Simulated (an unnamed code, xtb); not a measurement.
Final energies of C2H11NSi2 (drawn as CC(N)([SiH3])[SiH3]), multiplicity 1 in kcal/mol relative to the start "every atom displaced at random, sigma 0.30 A", each level at its own relaxed geometry (xtb for GFN2-xTB, else the unnamed code in def2-TZVP; the unnamed code runs restricted). A few starts can't show that the lowest structure is among them.

The structure taken as zero, at PBE0/def2-TZVP:

```xyz
16

C      0.1867     1.5252    -0.2681
C      0.0763     0.0609     0.1762
N      0.5350    -0.1875     1.5475
Si     1.1248    -1.0541    -0.9380
Si    -1.7239    -0.5217     0.1126
H     -0.4053     2.1767     0.3849
H      1.2256     1.8710    -0.2177
H     -0.1638     1.6757    -1.2932
H      0.0014     0.3565     2.2178
H      1.5091     0.0730     1.6625
H      0.8152    -0.7975    -2.3713
H      0.9068    -2.4914    -0.6374
H      2.5595    -0.7200    -0.6990
H     -2.4823     0.2212     1.1615
H     -1.8385    -1.9785     0.3739
H     -2.3264    -0.2096    -1.2124
```
Charge 0, spin multiplicity 1.

Some of these ends are very flat (a mode under 20 cm⁻¹), so their symmetry is not resolved and earns no star.

```json
[
 {"start": "every atom displaced at random, sigma 0.30 A", "ends at PBE0 as": "same bonds (Cs)", "GFN2-xTB": "0.0", "PBE": "0.0", "PBE0": "0.0"},
 {"start": "all coordinates scaled by 1.20", "ends at PBE0 as": "same bonds (C1); against the zero: another conformation, C–C–N–H torsions 59/178° against 60°", "GFN2-xTB": "0.7", "PBE": "0.1", "PBE0": "0.4"},
 {"start": "positions of C1 and N3 exchanged", "ends at PBE0 as": "complex of C2H8Si2 + H3N (closest contact N···H 3.0 Å), C=C([SiH3])[SiH3].N (C1)", "GFN2-xTB": "28.5", "PBE": "9.0", "PBE0": "11.2"}
]
```

positions of C1 and N3 exchanged at PBE0: Distances between the pieces and their soft modes are only loosely converged.
